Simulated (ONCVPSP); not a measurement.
**Logarithmic derivatives: U, ONCV**

| Item | Value |
| --- | --- |
| Element | U (Z = 92) |
| Generator | ONCVPSP 4.0.1 |
| Type | optimised norm-conserving Vanderbilt (ONCV) |
| Functional | PBEsol |
| Relativity | scalar-relativistic |
| Frozen core | [Xe] 4f14 5d10 |
| Valence charge | 14 |
| Reference configuration | 5f3 6s2 6p6 6d1 (charge +2) |
| Partial waves | 6s: rc 2.55 bohr, ncon 4, nbas 7, qcut 4.1 1/bohr, 2 projectors, debl 1.6 Ha; 6p: rc 1.75 bohr, ncon 4, nbas 9, qcut 5.7 1/bohr, 1 projector; 6d: rc 3.75 bohr, ncon 4, nbas 9, qcut 4.9 1/bohr, 3 projectors, debl 1.1 Ha; 5f: rc 2.05 bohr, ncon 4, nbas 9, qcut 7.9 1/bohr, 1 projector |
| Local potential | polynomial inside 1.45 bohr (lpopt 4, dvloc0 0 Ha) |
| Core correction | none |

In the s channel the program set the typed energies aside and used -2.243, 0.050 Ha.

The phase is arctan(r·R′/R) of the radial function R(r), unwrapped; energies in Ha, scanned from -4 to 5 Ha. A pole is an energy at which the radial function vanishes at the test radius. The pseudo phase is shifted by a multiple of π to meet the all-electron one at the reference energy, and phase errors are pseudo minus all-electron; the curves can meet again beyond the range given. Levels narrower than the energy grid can be missing from the lists of poles.

```tsv
channel	radius (bohr)	reference energy (Ha)	poles, all-electron	poles, pseudo	unbroken range about the reference energy with phases within 0.05 rad	phase error 1 Ha above the reference energy (rad)
s	2.58	-2.24	-2.13, 1.97	-2.13, 1.03, 2.09	below 1.0	-0.001
p	1.78	-1.33	1.17	0.47, 2.76	below 0.3	-0.015
d	3.81	-0.52	-0.37, 1.32, 3.97	-0.37, 1.32, 3.90	below 4.6	+0.000
f	2.08	-0.60	-0.24, 4.52	-0.23	below 0.5	+0.035
```

Note: no bound ghost flagged; GHOST(+) flagged for s at 28.5 eV.

Phases in the s channel:

```json
{"E (Ha)": "-3.98", "all-electron": "1.363", "pseudo": "1.363"}
{"E (Ha)": "-3.50", "all-electron": "1.329", "pseudo": "1.329"}
{"E (Ha)": "-3.02", "all-electron": "1.262", "pseudo": "1.261"}
{"E (Ha)": "-2.54", "all-electron": "0.910", "pseudo": "0.909"}
{"E (Ha)": "-2.06", "all-electron": "-1.629", "pseudo": "-1.629"}
{"E (Ha)": "-1.58", "all-electron": "-1.822", "pseudo": "-1.822"}
{"E (Ha)": "-1.10", "all-electron": "-1.998", "pseudo": "-1.999"}
{"E (Ha)": "-0.62", "all-electron": "-2.453", "pseudo": "-2.457"}
{"E (Ha)": "-0.14", "all-electron": "-3.762", "pseudo": "-3.763"}
{"E (Ha)": "0.34", "all-electron": "-4.364", "pseudo": "-4.364"}
{"E (Ha)": "0.82", "all-electron": "-4.547", "pseudo": "-4.558"}
{"E (Ha)": "1.30", "all-electron": "-4.636", "pseudo": "-7.755"}
{"E (Ha)": "1.78", "all-electron": "-4.693", "pseudo": "-7.822"}
{"E (Ha)": "2.26", "all-electron": "-4.741", "pseudo": "-7.870"}
{"E (Ha)": "2.74", "all-electron": "-4.788", "pseudo": "-7.914"}
{"E (Ha)": "3.22", "all-electron": "-4.850", "pseudo": "-7.968"}
{"E (Ha)": "3.70", "all-electron": "-4.959", "pseudo": "-8.055"}
{"E (Ha)": "4.18", "all-electron": "-5.289", "pseudo": "-8.282"}
{"E (Ha)": "4.66", "all-electron": "-6.875", "pseudo": "-9.663"}
```

The phases are scanned on a grid, which can step over a narrow ghost, so a range of agreement may be shorter than given.

Run time: the ONCVPSP run behind this took 4.7 s on one thread (processor not recorded).
